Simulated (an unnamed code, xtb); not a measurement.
CH3AlBrCl: which of two structures lies lower

We compare I, a singlet given by its coordinates, with II, `[CH3][Al]([Cl])[Br]`, a singlet. Both are isolated molecules in the gas phase, relaxed with PBE0-D3(BJ)/def2-SVP.

I (Å):

```xyz
7

C     1.4122   -0.6200   -0.4151
Al   -0.4906   -0.4953   -0.8422
Br    1.0061   -2.5601   -0.0947
Cl   -1.7815    0.1359    0.7016
H     2.1814   -0.6019   -1.1970
H     1.8006   -0.2351    0.5357
H    -1.0564   -0.7512   -2.2877
```

Close contacts (Å): C1–Al2 1.95, C1–Br3 2.01, Al2–Br3 2.66, Al2–Cl4 2.11, C1–H5 1.10, C1–H6 1.10, Al2–H7 1.57.

II (Å):

```yaml
atoms:
  - { symbol: C, position_ang: [-0.1418, 0.9581, -0.1277] }
  - { symbol: Al, position_ang: [0.1097, -0.9466, 0.0797] }
  - { symbol: Br, position_ang: [1.8236, -1.7759, 1.2809] }
  - { symbol: Cl, position_ang: [-1.1882, -2.3473, -0.7943] }
  - { symbol: H, position_ang: [-1.0229, 1.1924, -0.7434] }
  - { symbol: H, position_ang: [-0.2646, 1.4381, 0.8568] }
  - { symbol: H, position_ang: [0.7452, 1.4132, -0.5978] }
```

Quicker runs give these differences E(II) − E(I): GFN2-xTB −37.5 kcal/mol; HF/STO-3G −57.8 kcal/mol (at GFN2-xTB geometries); r2SCAN-D4/def2-SVP −54.8 kcal/mol (at GFN2-xTB geometries).

Task: Estimate E(II) − E(I) at the level CCSD(T)/def2-SVP + ΔMP2/def2-TZVPP.

Result: Calculated at CCSD(T)/def2-SVP + ΔMP2/def2-TZVPP: E(II) − E(I) = −50.8 kcal/mol, so structure II lies lower.

The same difference at several levels:

```json
{"level": "GFN2-xTB", "geometry": "GFN2-xTB", "E(II) − E(I) (kcal/mol)": "−37.5", "departure from the last row (kcal/mol)": "+13.3", "job, with rough time for the two": "optimisation"}
{"level": "HF/STO-3G", "geometry": "GFN2-xTB", "E(II) − E(I) (kcal/mol)": "−57.8", "departure from the last row (kcal/mol)": "−7.0", "job, with rough time for the two": "single point, 2.9 s"}
{"level": "r2SCAN-D4/def2-SVP", "geometry": "GFN2-xTB", "E(II) − E(I) (kcal/mol)": "−54.8", "departure from the last row (kcal/mol)": "−4.0", "job, with rough time for the two": "single point, 9.9 s"}
{"level": "PBE0-D3(BJ)/def2-SVP", "geometry": "PBE0-D3(BJ)/def2-SVP", "E(II) − E(I) (kcal/mol)": "−52.3", "departure from the last row (kcal/mol)": "−1.6", "job, with rough time for the two": "optimisation, 93 s"}
{"level": "HF/def2-SVP", "geometry": "PBE0-D3(BJ)/def2-SVP", "E(II) − E(I) (kcal/mol)": "−56.1", "departure from the last row (kcal/mol)": "−5.3", "job, with rough time for the two": "part of the CCSD(T) run"}
{"level": "MP2/def2-SVP", "geometry": "PBE0-D3(BJ)/def2-SVP", "E(II) − E(I) (kcal/mol)": "−55.0", "departure from the last row (kcal/mol)": "−4.3", "job, with rough time for the two": "part of the CCSD(T) run"}
{"level": "CCSD(T)/def2-SVP", "geometry": "PBE0-D3(BJ)/def2-SVP", "E(II) − E(I) (kcal/mol)": "−53.1", "departure from the last row (kcal/mol)": "−2.3", "job, with rough time for the two": "single point"}
{"level": "CCSD(T)/def2-SVP + ΔMP2/def2-TZVPP", "geometry": "PBE0-D3(BJ)/def2-SVP", "E(II) − E(I) (kcal/mol)": "−50.8", "departure from the last row (kcal/mol)": "", "job, with rough time for the two": "single point, 66 s"}
```

The levels shown agree on the order. The largest departure from CCSD(T)/def2-SVP + ΔMP2/def2-TZVPP is that of GFN2-xTB, 13.3 kcal/mol. A small imaginary or near-zero mode remains, so no thermal terms are given. The last row adds to CCSD(T) the change of the MP2 difference between the two basis sets, here +2.3 kcal/mol.

The correlated steps freeze 20 core orbitals; the filled d shell of Br is correlated, in a basis made for valence electrons. Programs: unnamed code, xtb 6.7.1; the last row on 2 threads of AMD EPYC (Zen 3) on a shared host.
